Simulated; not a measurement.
All-electron atom: Ts in [Rn] 5f14 6d10 7s2 7p3 7d2 (a chosen configuration; the ground configuration is not known). Method: Dirac Kohn-Sham, BLYP, spin-unpolarised, spherical densities, finite nucleus; open shells fill j = l - 1/2 first; Fermi nuclear charge, rms radius 6.13 fm (estimated from 0.836 A^(1/3) + 0.57 fm); computed with a radial shooting solver on a logarithmic mesh with Libxc functionals.

X-ray form factor f0, the Fourier transform of the density (f0(0) = 117):

sin(theta)/lambda (1/angstrom)  f0 (electrons)
0.05                                   114.687
0.1                                    110.360
0.15                                   105.396
0.2                                    100.036
0.25                                    94.635
0.3                                     89.458
0.4                                     80.188
0.5                                     72.379
0.6                                     65.764
0.8                                     55.174
1                                       47.211
1.25                                    39.938
1.5                                     34.636
2                                       26.857

The calculation behind this took 0.31 s on one thread (processor not recorded).
